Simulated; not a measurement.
Gas-phase electronic energies from the program, PBE0-D4/def2-TZVP geometries. CBS: MP2 limit from def2 TZ/QZ plus the TZ coupled-cluster correction, frozen cores. This one scheme is used for every species. DFT in def2-TZVPP. HSE06 is defined as in plane-wave codes. Each species was taken in one conformer, which may not be the lowest.

`C#[C][AlH][F]` + NH₃ → `C#CN` + `[F][AlH2]`  (substitution at a C–Al bond)

Question: Is it downhill or uphill in electronic energy at CCSD(T)/CBS, and by how much? (An estimate is asked.)

Answer: Computed: Uphill: ΔE = +31.0 kcal/mol.

Question: What do these levels give: BLYP-D4, BHLYP-D4, r2SCANh, r2SCAN0, HSE06, SCS-MP2/def2-QZVPP? (An estimate is asked.)

Answer: Computed: BLYP-D4 26.6, BHLYP-D4 27.5, r2SCANh 27.6, r2SCAN0 27.4, HSE06 25.4, SCS-MP2/def2-QZVPP 31.1 kcal/mol.

Question: What do rigid-rotor, harmonic-oscillator terms from PBE0-D4/def2-TZVP frequencies (298.15 K, 1 bar) make of the CCSD(T)/CBS value? (Best estimate.)

Answer: The calculation gave: ΔZPE = -1.7 kcal/mol, ΔH = +28.7 kcal/mol, ΔS = -1 J/(mol·K), ΔG = +28.8 kcal/mol.

Largest T1 diagnostic among the species: 0.013.

At CCSD(T), def2-SVP lies −5.4 kcal/mol from the extrapolated value and def2-TZVPP −0.3 kcal/mol. In def2-TZVPP, CCSD(T) changes the Hartree–Fock value by +2.5 kcal/mol (the triples alone add +0.4 kcal/mol) and MP2 changes it by +3.0 kcal/mol.

Wall times of runs on species here (4 to 6 atoms): CCSD(T)/def2-SVP single point (4 runs), 0.15 to 1.2 s each; BHLYP-D4/def2-TZVPP single point (4 runs), 0.3 to 2.2 s each; PBE0-D4/def2-TZVP relaxation (4 runs), 1.4 to 14 s each; PBE0-D4/def2-TZVP vibrational analysis (4 runs), 3 to 58 s each. They ran on 2 to 4 threads of AMD EPYC 7R13 or Arm Neoverse V2 (where recorded). Some hosts were shared, so the times are rough. The program was a development build.
